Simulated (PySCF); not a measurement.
# C₅H₁₄OSi₂: full NMR table

| Property | Result |
| --- | --- |
| Formula | C5H14OSi2 |
| SMILES | C=CC[Si](C)(C)O[SiH3] |
| InChI | InChI=1S/C5H14OSi2/c1-4-5-8(2,3)6-7/h4H,1,5H2,2-3,7H3 |
| Point group of the computed structure | C1 |
| Degrees of unsaturation | 1 |
| Carbon signals | 4 |
| Proton signals | 6 |

Structure with atom numbers: `[CH2:1]=[CH:2][CH2:3][Si:4]([CH3:5])([CH3:6])[O:7][SiH3:8]` (H(Xn): hydrogen on atom n). Ha(C1) is cis to C3; Hb(C1) is trans to C3.

Computed data (PySCF 2.14): σ from GIAO-KT2/pcSseg-1, geometry from PBE0-D3(BJ)/def2-SVP. Rapidly exchanging positions averaged, non-relativistic, gas phase, a single conformation.

Referencing at the same level of theory: TMS for 1H (σref 31.18), 13C (σref 183.22), 29Si (σref 361.05); H2O for 17O (σref 330.66).

| carbon | δC, type | δH (multiplicity) | HMBC from (2–3 bonds) | span of the C tensor (ppm) |
| --- | --- | --- | --- | --- |
| C1 | 114.1, CH2 | Ha(C1) 5.24 (m); Hb(C1) 5.19 (m) | H(C2), H(C3) | 183 |
| C2 | 132.7, CH | 5.84 (m) | Ha(C1), Hb(C1), H(C3) | 214 |
| C3 | 30.6, CH2 | 1.66 (d) | H(C2), Ha(C1), Hb(C1), H(C5)/H(C6) | 37 |
| C5/C6 | -0.2, CH3 | 0.12 (s) | H(C3), H(C5)/H(C6) | 18 |

Other nuclei:
```json
{"atoms": "H(Si8)", "nucleus": "1H", "environment": "hydrogen on a silicon bonded to O", "δ (ppm)": "5.21", "σ (ppm)": "25.97"}
{"atoms": "Si4", "nucleus": "29Si", "environment": "silicon bonded to 3 C, O", "δ (ppm)": "14.7", "σ (ppm)": "346.3"}
{"atoms": "Si8", "nucleus": "29Si", "environment": "silicon bonded to O, 3 H", "δ (ppm)": "-41.2", "σ (ppm)": "402.2"}
{"atoms": "O7", "nucleus": "17O", "environment": "oxygen bonded to 2 Si", "δ (ppm)": "34.7", "σ (ppm)": "295.9"}
```

Carbon types of the structure: 1 × CH, 2 × CH2, 2 × CH3, leaving 3 H on heteroatoms. δC 132.7: alkene CH; as expected for a trigonal carbon in a double bond. δC 114.1: terminal =CH2 carbon; an sp2 carbon of a C=C bond. δC -0.2: methyl carbon bonded to Si; an electropositive neighbour leaves it electron-rich and shielded. δH 1.66: hydrogen on an allylic sp3 CH2 bonded to Si; allylic position. δH 0.12: hydrogen on a methyl carbon bonded to Si; an electropositive neighbour shields it, as in TMS itself.

Shifts are as computed. Against solution values, carbons near 30 ppm lie about +2 ppm off and those near 130 ppm about -5 ppm. Of 1211 compounds with measured shifts, 218 miss one by over three times the rms of a fit or turn the order of signals round; such compounds aren't used in these exercises. Experimental scales use liquid or dissolved standards, which lie at an offset from isolated H2O (liquid H2O: subtract about 36 ppm). No couplings were computed; multiplicities are counted from neighbouring protons, with m where these are inequivalent, close in shift, in a saturated or five-membered ring or joined by F or P, and br s for small geminal =CH2 splittings.

Time and hardware: the KT2/pcSseg-1 NMR shielding run behind this (22 atoms in its input) took 1.7 min of wall time on one thread of Arm Neoverse N1, with a peak memory of 0.93 GiB. The host was shared with other jobs.
